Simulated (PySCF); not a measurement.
HLi, triplet, at a fixed, unrelaxed geometry whose bond is clearly shorter than the equilibrium bond of LiH (a higher spin typed on purpose: for a closed-shell molecule this is an excited state).

PySCF was given this input:
```python
from pyscf import gto, scf, dft

mol = gto.Mole()
mol.atom = '''
    Li    0.38270000    0.11610000   -0.55960000
    H    -0.38270000   -0.11610000    0.55960000
'''
mol.basis = '3-21g'
mol.spin = 2
mol.verbose = 4
mol.build()

mf = dft.UKS(mol)
mf.xc = 'r2scan'
mf.kernel()
```

**Question.** What does this run give for the <S^2>, total energy, nuclear repulsion energy?

**Answer.** 
```yaml
"<S^2>": 2.000
total_energy: -7.872601 Ha
nuclear_repulsion_energy: 1.1540 Eh
```

These values belong to the state on which the SCF converged, which isn't shown to be the lowest.
